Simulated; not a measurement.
Th V, configuration [Rn].

Calculated with a radial shooting solver on a logarithmic mesh with Libxc functionals: Dirac Kohn-Sham, BLYP, spin-unpolarised, spherical densities, point nucleus.

Energy parts (eV):
| part | energy |
|---|---|
| total | -722065.35 |
| kinetic | 875934.69 |
| electron-nucleus | -1852754.97 |
| Hartree | 267268.33 |
| exchange-correlation | -12513.39 |

Orbitals (lengths in bohr, moments of r in powers of bohr; r(max) is where P^2 peaks):
orbital	occ.	eigenvalue (eV)	r(max)	<r^4>	small-component weight
1s1/2	2	-109859.4	0.008434	2.195e-07	1.21e-01
2s1/2	2	-20375.72	0.05016	0.00003014	2.84e-02
2p1/2	2	-19630.80	0.03601	0.00001737	2.85e-02
2p3/2	4	-16195.05	0.04469	0.00003171	2.43e-02
3s1/2	2	-5130.057	0.1414	0.001075	9.73e-03
3p1/2	2	-4792.706	0.1311	0.0009160	9.67e-03
3p3/2	4	-4005.757	0.1484	0.001421	8.44e-03
3d3/2	4	-3468.931	0.1144	0.0009055	8.33e-03
3d5/2	6	-3307.544	0.1190	0.001028	8.02e-03
4s1/2	2	-1314.011	0.3153	0.02213	3.49e-03
4p1/2	2	-1163.296	0.3116	0.02270	3.39e-03
4p3/2	4	-960.4437	0.3455	0.03399	2.92e-03
4d3/2	4	-719.6211	0.3337	0.03628	2.71e-03
4d5/2	6	-682.1293	0.3436	0.04062	2.59e-03
4f5/2	6	-366.2255	0.2941	0.04568	2.25e-03
4f7/2	8	-356.6675	0.2984	0.04830	2.20e-03
5s1/2	2	-314.9211	0.6605	0.4160	1.09e-03
5p1/2	2	-257.5786	0.6817	0.5079	1.00e-03
5p3/2	4	-210.9981	0.7535	0.7667	8.43e-04
5d3/2	4	-127.2828	0.8212	1.353	6.58e-04
5d5/2	6	-120.4246	0.8452	1.530	6.23e-04
6s1/2	2	-77.8695	1.408	9.294	2.75e-04
6p1/2	2	-60.9625	1.534	14.21	2.26e-04
6p3/2	4	-52.5341	1.708	21.75	1.84e-04
5f5/2	0	-35.9993	1.128	11.74	2.76e-04
5f7/2	0	-35.2684	1.148	12.65	2.66e-04
7s1/2	0	-29.4495	3.036	168.0	7.52e-05

The highest occupied level is 6p3/2 at -52.534 eV. Summed over all electrons, <r^2> = 47.49 bohr^2, which gives a Langevin (diamagnetic) susceptibility term of -37.6 x 10^-6 cm^3/mol.

Run on one thread of a shared host, so times are rough (Arm Neoverse N1): 0.27 s of CPU time, 0.27 s wall, 15 iterations on 2554 mesh points.
